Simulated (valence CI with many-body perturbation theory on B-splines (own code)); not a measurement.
**Energy levels of No XXII**

Calculated by relativistic CI+MBPT: three valence electrons over a frozen Dirac-Fock core [Xe] 4f14 5d10, radial functions for each j: 7 s, 7 p, 7 d, 7 f, 4 g, 2 h, with the one-electron correlation potential Σ1 (screened to all orders), the two-electron term Σ2, the three-electron term Σ3, Breit, model QED; selected single and double excitations, second order for the rest, scaled by the run's own slope (own B-spline code, finite nucleus).

No measured spectrum was set against this ion. As an estimate, terms of the open shell hold to a few per cent of their energy, and close levels can change places; configurations with another count of f electrons can be misplaced by thousands of cm⁻¹. Excitations out of the core, of the other parity, are not computed and may begin above about 123 eV (a cautious bound); beyond it only levels of the ground parity were kept, without lifetimes.

Levels 46 to 90 of 199, with energies above the lowest level, (5f5/2 6s^2) J=5/2. "Leading %" is the weight of the configuration and term that name the level; weights of strongly mixed levels are sums over their largest components and can fall short. In the jj column 3d3/2^4 stands for four electrons in 3d with j = 3/2.

```csv
No.,Configuration,Term,J,E (cm⁻¹),Leading %,g,Leading jj
46,5f3,4D°,3/2,300460,42,1.068,5f5/2^2 5f7/2 (84 %)
47,5f3,4D°,5/2,301070,40,1.149,5f5/2^2 5f7/2 (91 %)
48,5f3,2K°,13/2,303010,59,1.002,5f5/2 5f7/2^2 (75 %)
49,5f3,4F°,9/2,303150,38,1.150,5f5/2^2 5f7/2 (53 %)
50,5f3,4G°,9/2,311940,44,1.076,5f5/2 5f7/2^2 (85 %)
51,5f 6s 6p,2G,9/2,312460,35,1.197,5f7/2 6s 6p1/2 (98 %)
52,5f3,2G°,7/2,313650,46,1.048,5f5/2 5f7/2^2 (96 %)
53,5f3,2L°,15/2,313840,52,1.061,5f5/2 5f7/2^2 (54 %)
54,5f3,2H°,11/2,316180,72,1.061,5f5/2 5f7/2^2 (76 %)
55,5f3,2D°,3/2,317030,34,1.232,5f5/2 5f7/2^2 (88 %)
56,5f 6s 6p,2D,5/2,317090,41,1.043,5f7/2 6s 6p1/2 (94 %)
57,5f 6s 6p,2G,7/2,319020,49,1.044,5f7/2 6s 6p1/2 (97 %)
58,5f3,2D°,5/2,323120,73,1.184,5f5/2 5f7/2^2 (94 %)
59,5f3,2H°,9/2,326760,58,1.038,5f5/2 5f7/2^2 (75 %)
60,5f3,4G°,11/2,327910,49,1.126,5f5/2 5f7/2^2 (90 %)
61,5f3,2P°,1/2,328060,54,0.360,5f5/2 5f7/2^2 (96 %)
62,5f3,4D°,7/2,328640,82,1.363,5f5/2 5f7/2^2 (57 %)
63,5f3,2I°,13/2,331990,89,1.060,5f5/2 5f7/2^2 (97 %)
64,5f3,2D°,3/2,334110,46,1.015,5f5/2 5f7/2^2 (91 %)
65,5f3,2L°,17/2,335380,100,1.057,5f5/2 5f7/2^2 (100 %)
66,5f3,2F°,5/2,339570,51,1.012,5f5/2 5f7/2^2 (95 %)
67,5f3,2K°,15/2,342910,57,1.056,5f7/2^3 (76 %)
68,5f3,2G°,9/2,344040,61,1.124,5f7/2^3 (74 %)
69,5f3,2G°,7/2,354700,50,1.018,5f5/2^2 5f7/2 (50 %)
70,5f3,2D°,3/2,356520,48,1.074,5f7/2^3 (93 %)
71,5f3,2F°,7/2,356540,57,1.081,5f5/2 5f7/2^2 (82 %)
72,5f3,2H°,11/2,357510,56,1.099,5f7/2^3 (86 %)
73,5f3,2G°,9/2,358730,75,1.076,5f5/2 5f7/2^2 (71 %)
74,5f3,2D°,5/2,365750,59,1.124,5f7/2^3 (72 %)
75,5f2 6p,4I°,9/2,393780,57,0.821,5f5/2^2 6p1/2 (99 %)
76,5f3,2F°,5/2,400460,94,0.869,5f5/2 5f7/2^2 (73 %)
77,5f3,2F°,7/2,400840,73,1.106,5f7/2^3 (69 %)
78,5f2 6p,4G°,5/2,409140,54,0.739,5f5/2^2 6p1/2 (94 %)
79,5f2 6p,2G°,7/2,409820,38,0.851,5f5/2^2 6p1/2 (93 %)
80,5f2 6p,2D°,3/2,418390,44,0.759,5f5/2^2 6p1/2 (90 %)
81,5f2 6p,4I°,11/2,430850,52,1.000,5f5/2 5f7/2 6p1/2 (99 %)
82,5f2 6p,4H°,9/2,431250,28,1.036,5f5/2 5f7/2 6p1/2 (99 %)
83,5f2 6p,4G°,7/2,434480,36,1.040,5f5/2 5f7/2 6p1/2 (98 %)
84,5f2 6p,4F°,5/2,438110,35,1.118,5f5/2 5f7/2 6p1/2 (98 %)
85,5f2 6p,2H°,9/2,443430,30,1.049,5f5/2 5f7/2 6p1/2 (98 %)
86,5f2 6p,4D°,1/2,445450,45,0.722,5f5/2^2 6p1/2 (91 %)
87,5f2 6p,2F°,7/2,447180,35,1.103,5f5/2 5f7/2 6p1/2 (98 %)
88,5f2 6p,2I°,13/2,451870,37,1.062,5f5/2 5f7/2 6p1/2 (81 %)
89,6s 6p2,4P,1/2,451920,54,2.147,6s 6p1/2^2 (98 %)
90,5f2 6p,2D°,3/2,453430,28,1.210,5f5/2 5f7/2 6p1/2 (90 %)
```

Where two levels of one J and parity lie close, their mixing, g and order are uncertain.

Run time: the calculation behind this took 2.7 min on one thread of Intel Xeon at 2.3 GHz. The host was shared with other jobs.
